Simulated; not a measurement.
Effect of the nuclear size on neutral nobelium, [Rn] 5f14 7s2. Calculated with a radial shooting solver on a logarithmic mesh with Libxc functionals: Dirac Kohn-Sham, PBE, spin-unpolarised, spherical densities, finite nucleus; Fermi nuclear charge, rms radius 5.9 fm. The rms radius is varied about that value; shifts are against it.

| rms radius (fm) | total energy shift (eV) | density at nucleus (e/bohr^3) | 1s1/2 shift (meV) | 2s1/2 shift (meV) | 5p1/2 shift (meV) | 6s1/2 shift (meV) | 6p1/2 shift (meV) | 7s1/2 shift (meV) | 7p1/2 (empty) shift (meV) |
|---|---|---|---|---|---|---|---|---|---|
| 5.0966 | -249 | 1.612e+07 | -92800 | -17500 | -32.6 | -60.8 | -1.20 | -2.29 | 1.65 |
| 5.3739 | -164 | 1.551e+07 | -61200 | -11500 | -21.5 | -40.1 | -0.797 | -1.51 | 1.08 |
| 5.8989 | 0 | 1.449e+07 | 0.000 | 0.000 | 0.000 | 0.000 | 0.000 | 0.000 | 0.000 |
| 6.3649 | 149 | 1.371e+07 | 55600 | 10500 | 19.7 | 36.4 | 0.741 | 1.37 | -0.985 |
| 6.595 | 223 | 1.336e+07 | 83500 | 15700 | 29.6 | 54.6 | 1.12 | 2.05 | -1.48 |

Slopes of the eigenvalues against <r^2> in GHz/fm^2, as finite differences over the two radii next to the reference (eigenvalue slopes, not the field-shift constants of lines): 1s1/2 2430000, 2s1/2 458000, 5p1/2 857, 6s1/2 1590, 6p1/2 32.0, 7s1/2 59.8, 7p1/2 (empty) -43.0.

Run times: 5 timed runs behind this took 0.19 to 0.21 s of wall time each (median 0.19 s), on one thread (processor not recorded).
